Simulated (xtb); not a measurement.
Here is a job for xtb: neutral methyltrichlorosilane, held at the geometry of its anion, with two Si–Cl bonds stretched, and not relaxed.
```
$ xtb mol.xyz --gfn 1 --chrg 0 --uhf 0 --json

# file mol.xyz
8

C     -1.88086609    -0.24439940     0.19810488
Si    -0.03103582     0.22941078     0.24173562
Cl     0.94280005    -0.93243123    -1.17927851
Cl    -0.31054700     2.07327251    -1.15476151
Cl     0.45531735    -1.18432133     2.03091734
H     -2.02275001    -1.28867211     0.46708769
H     -2.44430575     0.35993545     0.90406427
H     -2.30194304    -0.07745725    -0.79099435
```

Problem. What is the computed HOMO-LUMO gap (xtb with GFN1-xTB)?

Solution. 3.12 eV

Problem. Estimate the partial charges in atom order that GFN1-xTB returns for this input.

Solution. C1 -0.14, Si2 0.51, Cl3 -0.08, Cl4 -0.22, Cl5 -0.22, H6 0.05, H7 0.05, H8 0.05

Problem. What is the computed total energy (GFN1-xTB)?

Solution. -18.468544 Ha

Problem. Estimate the dipole moment that GFN1-xTB returns for this input.

Solution. 2.16 D
